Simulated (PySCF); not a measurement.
C₃H₆O₃, SMILES O(C)C(=O)OC. Atoms are numbered in the order given.

```xyz
12

C      2.3145     0.0000    -0.0182
O      1.0776     0.0000    -0.7051
C      0.0000     0.0000     0.0709
O      0.0000     0.0000     1.2732
O     -1.0776     0.0000    -0.7051
C     -2.3145     0.0000    -0.0182
H      2.4129    -0.8924     0.6176
H      3.0924     0.0000    -0.7905
H      2.4129     0.8924     0.6176
H     -3.0924     0.0000    -0.7905
H     -2.4129     0.8924     0.6176
H     -2.4129    -0.8924     0.6176
```
Charge 0, spin multiplicity 1.

Geometry optimised at PBE0-D3(BJ)/def2-SVP.

Method: CAM-B3LYP/def2-TZVP run with PySCF.

Atomic charges (e):

```
atom  meta-Löwdin    IAO  Mulliken
----  -----------  -----  --------
C1            [?]  -0.19     -0.19
O2            [?]  -0.35     -0.25
C3           0.67   0.69      0.42
O4          -0.52  -0.53     -0.35
O5            [?]  -0.35     -0.25
C6            [?]  -0.19     -0.19
H7            [?]   0.15      0.14
H8            [?]   0.16      0.14
H9            [?]   0.15      0.14
H10           [?]   0.16      0.14
H11           [?]   0.15      0.14
H12           [?]   0.15      0.14
```

Task: Complete the blanks. (An estimate is asked for; the answer gives what the named calculation found.)

Result: 
- C1, meta-Löwdin: -0.11
- O2, meta-Löwdin: -0.33
- O5, meta-Löwdin: -0.33
- C6, meta-Löwdin: -0.11
- H7, meta-Löwdin: 0.12
- H8, meta-Löwdin: 0.13
- H9, meta-Löwdin: 0.12
- H10, meta-Löwdin: 0.13
- H11, meta-Löwdin: 0.12
- H12, meta-Löwdin: 0.12

Task: Give the Mayer and Wiberg (Löwdin basis) orders of the bonds. (An estimate is asked for; the answer gives what the named calculation found.)

Result: 
| bond | Mayer | Wiberg |
|---|---|---|
| C1–O2 | 0.90 | 1.41 |
| O2–C3 | 1.22 | 1.69 |
| C3–O4 | 1.98 | 2.64 |
| C3–O5 | 1.22 | 1.69 |
| O5–C6 | 0.90 | 1.41 |
| C1–H7 | 0.98 | 0.93 |
| C1–H8 | 0.97 | 0.93 |
| C1–H9 | 0.98 | 0.93 |
| C6–H10 | 0.97 | 0.93 |
| C6–H11 | 0.98 | 0.93 |
| C6–H12 | 0.98 | 0.93 |
